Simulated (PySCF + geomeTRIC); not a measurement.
Species: C$_{3}$H$_{4}$O$_{2}$, SMILES `CC(=O)C=O` (charge 0, multiplicity 1).

Q: Give a relaxed geometry from TPSSh-D3(BJ)/def2-TZVP (PySCF + geomeTRIC).

A: Several could match; the one computed here: the end point of this relaxation (other conformers can exist; outside a Z-matrix the atoms follow the SMILES, hydrogens last).
Cartesian coordinates (Å) in one orientation:
```xyz
9

C      1.147    -0.258    -0.229
C     -0.040     0.614     0.051
O     -0.018     1.825     0.112
C     -1.388    -0.082     0.276
O     -1.529    -1.278     0.236
H      1.291    -0.960     0.597
H      0.956    -0.867    -1.117
H      2.035     0.354    -0.369
H     -2.219     0.622     0.479
```
